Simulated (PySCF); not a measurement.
Q: Give a GFN2-xTB geometry of `C[C@@H]1CCNC1=O`.

A: 
```xyz
16
C5H9NO angstrom
C      1.8034    0.2583   -0.8525
C      0.7285   -0.0940    0.1655
C     -0.3787   -1.0117   -0.3621
C     -1.6295   -0.5683    0.4062
N     -1.3345    0.8070    0.7258
C     -0.0293    1.1434    0.6495
O      0.4375    2.2225    0.9249
H      1.3534    0.6708   -1.7529
H      2.4676    1.0081   -0.4305
H      2.3834   -0.6216   -1.1218
H      1.2010   -0.5350    1.0505
H     -0.1589   -2.0672   -0.2154
H     -0.5177   -0.8330   -1.4291
H     -2.5393   -0.6418   -0.1943
H     -1.7674   -1.1608    1.3210
H     -2.0271    1.4322    1.1036
```

Any rigid rotation of these coordinates is as good. Atoms count from 1 in this order. Of the pairs four or more bonds apart, O7···H9 is among the closest relative to their van der Waals radii: 2.73 Å, 100 % of the sum of Bondi's values. N5 (amide nitrogen) is planar (angles 122.3°, 122.1° and 115.0°, sum 359.4°, 0.05 Å off the plane of its three neighbours). The 5-membered ring C2–C3–C4–N5–C6 has internal angles of 102.7° to 115.0° (sum 533°, against 540° for a flat polygon); it is puckered, 0.12 Å rms from its mean plane, widest ring torsion 26°. The 2 C–N bonds span 1.350 Å (N5–C6, drawn single) to 1.442 Å (C4–N5, drawn single), a spread of 0.092 Å.

Bonds between heavy atoms (Å): C1–C2 1.522, C2–C3 1.532, C3–C4 1.533, C4–N5 1.442, N5–C6 1.350, C6=O7 1.208, C2–C6 1.530.

Computed geometry: GFN2-xTB, gas phase.

Point group: C1 (no symmetry element, even within 0.4 Å). Not checked by GFN2-xTB frequencies. One conformer, not necessarily the lowest (C1–C2–C3–C4 -147°, C2–C3–C4–N5 26°, C3–C4–N5–C6 -19°, C4–N5–C6–O7 -177°).

Timing: the B3LYP/pcJ-1 indirect spin-spin coupling run behind this (16 atoms in its input) took 84 s (wall time) on one thread (processor not recorded).
